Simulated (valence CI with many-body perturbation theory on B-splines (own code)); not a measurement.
## Forbidden lines of Md⁵⁰⁺

Calculated by configuration interaction combined with many-body perturbation theory (CI+MBPT): five valence electrons over a frozen Dirac-Fock core [Kr] 4d10, radial functions for each j: 7 s, 7 p, 7 d, 7 f, 4 g, 2 h, with the one-electron correlation potential Σ1 (screened to all orders), the two-electron term Σ2, the three-electron term Σ3, Breit, model QED; selected single and double excitations, second order for the rest, scaled by the run's own slope (own B-spline code, finite nucleus).

No measured spectrum was set against this ion. As an estimate, large intervals hold to a few tenths of a per cent, small ones and those within an open d or f shell to about a per cent. Among the levels kept, up to 930 cm⁻¹ of a level comes from second order outside the variational space, and about a tenth of that is noise between levels of different J, which matters for small intervals. Only levels of the ground parity were solved; by the run's estimate the other parity begins above the list, which can be wrong where configurations are misplaced.

Lines 51 to 100 of 120 in falling wavelength, among levels below 133.09 eV, chosen from the decays that carry over 1 % of a level's rate. Wavelengths and rates use the calculated energies. Electric multipoles are in the length gauge, E1 and E2 with the static RPA response of the core. Weak lines are less certain than strong ones. Lines between different terms over intervals too small for the method are left out, as are lines whose strength nearly cancels. Where a level lies close to another of its J and parity, the split of strength between their lines is uncertain. Branching is blank where the lifetime is uncertain.

Levels are named by their leading jj configuration (3d3/2^4 stands for four electrons in 3d with j = 3/2), which in mixed levels can hold well under half, so a name can repeat and another be missing. Letters in brackets count levels of one name in rising energy.

| λ vac (nm) | Upper | Lower | Type | A (s⁻¹) | Branch % |
| --- | --- | --- | --- | --- | --- |
| 67.61 | (4f5/2^3 4f7/2^2) J=13/2 [a] | (4f5/2^4 4f7/2) J=13/2 | M1 | 7.64e+04 | 63.0 |
| 67.23 | (4f5/2^3 4f7/2^2) J=9/2 [c] | (4f5/2^4 4f7/2) J=9/2 [b] | M1 | 1.17e+03 | 1.5 |
| 65.10 | (4f5/2^3 4f7/2^2) J=13/2 [a] | (4f5/2^4 4f7/2) J=11/2 [a] | M1 | 4.25e+04 | 35.1 |
| 64.35 | (4f5/2^3 4f7/2^2) J=5/2 [c] | (4f5/2^4 4f7/2) J=5/2 [b] | M1 | 8.42e+03 | 12.5 |
| 64.33 | (4f5/2^3 4f7/2^2) J=11/2 [b] | (4f5/2^4 4f7/2) J=9/2 [b] | M1 | 8.20e+03 |  |
| 64.10 | (4f5/2^3 4f7/2^2) J=5/2 [b] | (4f5/2^4 4f7/2) J=7/2 [b] | M1 | 2.54e+04 | 13.2 |
| 63.63 | (4f5/2^4 4f7/2) J=7/2 [a] | (4f5/2^5) J=5/2 | M1 | 1.52e+05 | 100.0 |
| 63.01 | (4f5/2^3 4f7/2^2) J=7/2 [b] | (4f5/2^4 4f7/2) J=7/2 [b] | M1 | 1.89e+04 | 19.1 |
| 62.53 | (4f5/2^3 4f7/2^2) J=11/2 [a] | (4f5/2^4 4f7/2) J=9/2 [a] | M1 | 8.98e+04 | 61.2 |
| 61.80 | (4f5/2^3 4f7/2^2) J=15/2 [a] | (4f5/2^4 4f7/2) J=15/2 | M1 | 1.20e+05 | 88.8 |
| 61.44 | (4f5/2^3 4f7/2^2) J=9/2 [b] | (4f5/2^4 4f7/2) J=7/2 [b] | M1 | 3.54e+04 | 30.3 |
| 58.95 | (4f5/2^4 4f7/2) J=5/2 [a] | (4f5/2^5) J=5/2 | M1 | 1.31e+05 | 100.0 |
| 58.60 | (4f5/2^3 4f7/2^2) J=11/2 [c] | (4f5/2^4 4f7/2) J=9/2 [b] | M1 | 2.86e+04 |  |
| 58.13 | (4f5/2^3 4f7/2^2) J=9/2 [c] | (4f5/2^4 4f7/2) J=7/2 [b] | M1 | 4.78e+04 | 60.7 |
| 57.76 | (4f5/2^3 4f7/2^2) J=3/2 [a] | (4f5/2^4 4f7/2) J=1/2 | M1 | 1.20e+05 | 56.9 |
| 56.43 | (4f5/2^4 4f7/2) J=3/2 [a] | (4f5/2^5) J=5/2 | M1 | 7.98e+04 | 100.0 |
| 56.21 | (4f5/2^3 4f7/2^2) J=5/2 [a] | (4f5/2^4 4f7/2) J=3/2 [a] | M1 | 8.50e+04 | 26.2 |
| 56.09 | (4f5/2^3 4f7/2^2) J=1/2 [a] | (4f5/2^4 4f7/2) J=1/2 | M1 | 3.28e+04 | 15.2 |
| 55.99 | (4f5/2^3 4f7/2^2) J=17/2 [a] | (4f5/2^4 4f7/2) J=15/2 | M1 | 1.01e+05 | 100.0 |
| 55.82 | (4f5/2^4 4f7/2) J=7/2 [c] | (4f5/2^4 4f7/2) J=9/2 [a] | M1 | 1.61e+04 | 50.8 |
| 55.33 | (4f5/2^3 4f7/2^2) J=9/2 [b] | (4f5/2^4 4f7/2) J=11/2 [a] | M1 | 1.20e+03 | 1.0 |
| 55.21 | (4f5/2^3 4f7/2^2) J=15/2 [b] | (4f5/2^4 4f7/2) J=13/2 | M1 | 6.63e+04 | 99.2 |
| 53.91 | (4f5/2^3 4f7/2^2) J=5/2 [a] | (4f5/2^4 4f7/2) J=5/2 [a] | M1 | 1.35e+05 | 41.4 |
| 52.75 | (4f5/2^3 4f7/2^2) J=3/2 [a] | (4f5/2^4 4f7/2) J=3/2 [a] | M1 | 7.07e+04 | 33.6 |
| 52.71 | (4f5/2^3 4f7/2^2) J=7/2 [b] | (4f5/2^4 4f7/2) J=9/2 [a] | M1 | 7.14e+04 | 72.1 |
| 52.64 | (4f5/2^3 4f7/2^2) J=9/2 [c] | (4f5/2^4 4f7/2) J=11/2 [a] | M1 | 1.72e+04 | 21.8 |
| 52.61 | (4f5/2^3 4f7/2^2) J=9/2 [a] | (4f5/2^4 4f7/2) J=7/2 [a] | M1 | 2.65e+05 | 91.2 |
| 52.36 | (4f5/2^3 4f7/2^2) J=11/2 [b] | (4f5/2^4 4f7/2) J=13/2 | M1 | 7.01e+03 |  |
| 51.92 | (4f5/2^3 4f7/2^2) J=13/2 [b] | (4f5/2^4 4f7/2) J=13/2 | M1 | 1.28e+04 | 18.0 |
| 51.64 | (4f5/2^4 4f7/2) J=1/2 | (4f5/2^5) J=5/2 | E2 | 1.25e+01 | 5.5 |
| 51.61 | (4f5/2^3 4f7/2^2) J=9/2 [b] | (4f5/2^4 4f7/2) J=9/2 [a] | M1 | 2.94e+04 | 25.2 |
| 51.50 | (4f5/2^3 4f7/2^2) J=9/2 [d] | (4f5/2^4 4f7/2) J=7/2 [b] | M1 | 9.49e+03 | 7.4 |
| 51.35 | (4f5/2^3 4f7/2^2) J=1/2 [a] | (4f5/2^4 4f7/2) J=3/2 [a] | M1 | 1.83e+05 | 84.8 |
| 50.87 | (4f5/2^3 4f7/2^2) J=5/2 [c] | (4f5/2^4 4f7/2) J=7/2 [b] | M1 | 1.88e+04 | 27.9 |
| 50.84 | (4f5/2^3 4f7/2^2) J=11/2 [b] | (4f5/2^4 4f7/2) J=11/2 [a] | M1 | 2.66e+04 |  |
| 50.72 | (4f5/2^3 4f7/2^2) J=3/2 [a] | (4f5/2^4 4f7/2) J=5/2 [a] | M1 | 1.70e+04 | 8.0 |
| 50.69 | (4f5/2^3 4f7/2^2) J=13/2 [c] | (4f5/2^4 4f7/2) J=13/2 | M1 | 3.24e+03 | 6.0 |
| 50.52 | (4f5/2^3 4f7/2^2) J=5/2 [a] | (4f5/2^4 4f7/2) J=7/2 [a] | M1 | 1.03e+05 | 31.8 |
| 50.43 | (4f5/2^3 4f7/2^2) J=13/2 [b] | (4f5/2^4 4f7/2) J=11/2 [a] | M1 | 9.48e+03 | 13.3 |
| 49.93 | (4f5/2^3 4f7/2^2) J=7/2 [a] | (4f5/2^4 4f7/2) J=5/2 [a] | M1 | 1.56e+05 | 66.0 |
| 49.27 | (4f5/2^3 4f7/2^2) J=13/2 [c] | (4f5/2^4 4f7/2) J=11/2 [a] | M1 | 3.46e+04 | 64.1 |
| 49.25 | (4f5/2^3 4f7/2^2) J=9/2 [c] | (4f5/2^4 4f7/2) J=9/2 [a] | M1 | 6.53e+03 | 8.3 |
| 47.68 | (4f5/2^3 4f7/2^2) J=11/2 [b] | (4f5/2^4 4f7/2) J=9/2 [a] | M1 | 6.88e+03 |  |
| 47.19 | (4f5/2^3 4f7/2^2) J=11/2 [c] | (4f5/2^4 4f7/2) J=11/2 [a] | M1 | 1.23e+04 |  |
| 47.14 | (4f5/2^3 4f7/2^2) J=9/2 [d] | (4f5/2^4 4f7/2) J=11/2 [a] | M1 | 5.81e+04 | 45.2 |
| 47.00 | (4f5/2^3 4f7/2^2) J=7/2 [a] | (4f5/2^4 4f7/2) J=7/2 [a] | M1 | 5.27e+04 | 22.4 |
| 46.42 | (4f5/2^3 4f7/2^2) J=17/2 [b] | (4f5/2^4 4f7/2) J=15/2 | M1 | 8.71e+01 | 70.9 |
| 46.07 | (4f5/2^3 4f7/2^2) J=13/2 [b] | (4f5/2^4 4f7/2) J=15/2 | M1 | 4.82e+04 | 67.7 |
| 46.06 | (4f5/2^4 4f7/2) J=7/2 [c] | (4f5/2^4 4f7/2) J=5/2 [a] | M1 | 1.05e+03 | 3.3 |
| 46.00 | (4f5/2^3 4f7/2^2) J=5/2 [b] | (4f5/2^4 4f7/2) J=3/2 [a] | M1 | 4.69e+04 | 24.3 |

Timing: the calculation behind this needed 4.9 min of wall time on one thread of Intel Xeon at 2.3 GHz. The host was shared, so the time is rough.
